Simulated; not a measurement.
Compare A (`N[CH](F)[SnH3]`) with its isomer B (`[CH3][SnH]([NH2])[F]`).

Calculated with an electronic-structure code (gas phase, PBE0-D4/def2-TZVP geometries, no zero-point term in ΔE). CBS: MP2 limit from def2 TZ/QZ plus the TZ coupled-cluster correction, frozen cores. Functionals use def2-TZVPP. B3LYP here is the variant with VWN-RPA as its local correlation; programs differ in this. def2 core potentials past Kr. For Sn outer-core shells are correlated without core-valence functions, which leaves a few kJ/mol of doubt a bond. Each species was taken in one conformer, which may not be the lowest.

A:

Z-matrix (Å, degrees):
```
C
F 1 1.418
Sn 1 2.176 2 107.8
N 1 1.402 2 113.0 3 123.0
H 1 1.092 2 105.1 3 -117.9
H 3 1.709 1 106.8 2 83.1
H 3 1.704 1 110.3 2 -36.8
H 3 1.706 1 109.6 2 -158.0
H 4 1.013 1 113.5 2 62.3
H 4 1.010 1 113.8 2 -64.3
```

B:

Z-matrix (Å, degrees):
```
C
Sn 1 2.121
H 1 1.090 2 108.9
H 1 1.090 2 110.7 3 120.3
H 1 1.089 2 109.4 3 -119.0
N 2 2.000 1 111.9 3 -46.3
F 2 1.931 1 103.5 3 66.3
H 2 1.704 1 120.3 3 -179.3
H 6 1.008 2 118.0 1 -138.2
H 6 1.008 2 117.9 1 -1.9
```

(1) Which isomer does CCSD(T)/CBS put lower? Give the gap. (An estimate is asked.)

(2) Give E(B) − E(A) in kJ/mol with B2PLYP, B3LYP, CCSD(T)/def2-TZVPP, B3LYP-D4, CCSD/def2-TZVPP, r2SCAN-D4, MP2/def2-TZVPP. (Estimate.)

Largest T1 diagnostic: 0.013.

Answers

(1) Computed: B, by 227.7 kJ/mol.

(2) The program gave: B2PLYP -215.6, B3LYP -205.9, CCSD(T)/def2-TZVPP -211.0, B3LYP-D4 -204.9, CCSD/def2-TZVPP -211.5, r2SCAN-D4 -208.0, MP2/def2-TZVPP -227.2. None reverses the order clearly.

From PBE to PBE0 (25 % exact exchange), in def2-TZVPP and without D4, E(B) − E(A) moves by −4.0 kJ/mol.

Wall-clock times of runs on species here (10 atoms): PBE0-D4/def2-TZVPP single point (2 runs), 2.2 to 2.3 s each; B3LYP-D4/def2-TZVPP single point (2 runs), 3.4 to 3.5 s each; r2SCAN-D4/def2-TZVPP single point (2 runs), 3.6 to 3.8 s each; PBE0-D4/def2-TZVP relaxation (2 runs), 28 to 39 s each; PBE0-D4/def2-TZVP vibrational analysis, 1.8 min; CCSD(T)/def2-TZVPP single point (2 runs), 2.2 to 2.4 min each. They ran on 4 threads of Arm Neoverse V1 or Arm Neoverse V2. The hosts were shared, and the program was a development build.
